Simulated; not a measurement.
Reaction (redistribution): `C[SiH2]N[SiH](O)O` + `O[SiH](F)C[SiH3]` → `O[SiH](O)C[SiH](O)F` + `C[SiH2]N[SiH3]`

Calculated with an electronic-structure code (gas phase, PBE0-D4/def2-TZVP geometries, no zero-point term in ΔE). CBS: MP2 limit from def2 TZ/QZ plus the TZ coupled-cluster correction, frozen cores. DFT in def2-TZVPP. One conformer a species, not always the lowest.

```json
{"level": "PBE", "ΔE (kJ/mol)": "-6.1"}
{"level": "PBE0", "ΔE (kJ/mol)": "-5.3"}
```

Question: What does CCSD(T)/CBS give? (An estimate is asked.)

Answer: Computed: -6.4 kJ/mol. The listed levels differ from it by 0.3, 1.1 kJ/mol.

Largest T1 diagnostic among the species: 0.012.

The D4 term adds −6.3 kJ/mol with B3LYP and −3.3 kJ/mol with PBE0; it sums over pairs of atoms, weighted by their polarisabilities, and B3LYP, whose exchange is more repulsive, gets the larger term. In def2-TZVPP, CCSD(T) changes the Hartree–Fock value by −9.2 kJ/mol (the triples alone add −1.7 kJ/mol) and MP2 changes it by −10.4 kJ/mol.

B3LYP here is the variant with VWN-RPA as its local correlation; programs differ in this.

CCSD(T)/CBS has its own doubt, a few kJ/mol and more with outer-core shells, so smaller differences from it don't rank the levels.

Wall times of runs on species here (12 to 15 atoms): PBE0-D4/def2-TZVPP single point (4 runs), 2 to 13 s each on 2 to 4 threads, plus one NVIDIA H100 GPU for 2 of the runs; PBE0-D4/def2-TZVP vibrational analysis, 1.8 min on 4 threads. They ran on various AMD EPYC, Arm Neoverse and Intel Xeon processors. The hosts and some GPUs were shared with other jobs. The program was a development build.
